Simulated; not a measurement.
Pa XXVIII, 64 electrons, occupied as [Kr] 4d10 4f14 5s2 5p2. Calculated with a radial shooting solver on a logarithmic mesh with Libxc functionals: scalar-relativistic Kohn-Sham, PBE, spin-polarised, spherical densities, finite nucleus; open shells are filled with parallel spins first (spin-orbit coupling, left out, can overturn this in heavy ions); Fermi nuclear charge, rms radius 5.6995 fm. Some entries of the table are withheld. Estimate them.

| orbital | occ. | eigenvalue (eV) | r(max) (bohr) | <r> (bohr) |
|---|---|---|---|---|
| 1s up | 1 | -113622.2 | 0.008291 | 0.01388 |
| 1s down | 1 | -113621.5 | 0.008291 | 0.01388 |
| 2s up | 1 | -21746.08 | 0.04912 | 0.05826 |
| 2s down | 1 | -21745.74 | 0.04912 | 0.05826 |
| 2p up | 3 | -18267.01 | 0.04183 | 0.05411 |
| 2p down | 3 | -18266.50 | 0.04183 | 0.05411 |
| 3s up | 1 | -5993.418 | 0.1389 | 0.1501 |
| 3s down | 1 | -5993.015 | 0.1389 | 0.1501 |
| 3p up | 3 | -5023.509 | 0.1413 | 0.1540 |
| 3p down | 3 | -5023.060 | 0.1413 | 0.1540 |
| 3d up | 5 | -4167.284 | 0.1154 | 0.1400 |
| 3d down | 5 | -4166.845 | 0.1154 | 0.1400 |
| 4s up | 1 | -2022.350 | 0.3086 | 0.3240 |
| 4s down | 1 | -2021.588 | 0.3086 | 0.3239 |
| 4p up | 3 | -1702.491 | 0.3288 | 0.3473 |
| 4p down | 3 | -1701.644 | 0.3288 | 0.3472 |
| 4d up | 5 | -1375.860 | 0.3311 | 0.3585 |
| 4d down | 5 | -1374.873 | 0.3311 | 0.3581 |
| 4f up | 7 | -1029.169 | 0.2865 | 0.3505 |
| 4f down | 7 | -1028.102 | 0.2864 | 0.3499 |
| 5s up | 1 | -922.5682 | 0.6215 | 0.6335 |
| 5s down | 1 | -917.6320 | 0.6202 | 0.6328 |
| 5p up | 2 | -808.7654 | (1) | 0.6866 |
| 5p down | 0 | -803.5966 | (2) | 0.6867 |
| 5d up | 0 | -683.2401 | 0.7284 | 0.7421 |
| 5d down | 0 | -678.2178 | 0.7284 | 0.7431 |
| 6s up | 0 | -534.7430 | 1.092 | 1.059 |
| 6s down | 0 | -531.6337 | 1.092 | 1.060 |

Answer. 
(1) 5p up r(max) (bohr): 0.6752
(2) 5p down r(max) (bohr): 0.6743

Time and hardware: the calculation behind this needed 0.27 s on one thread (processor not recorded).
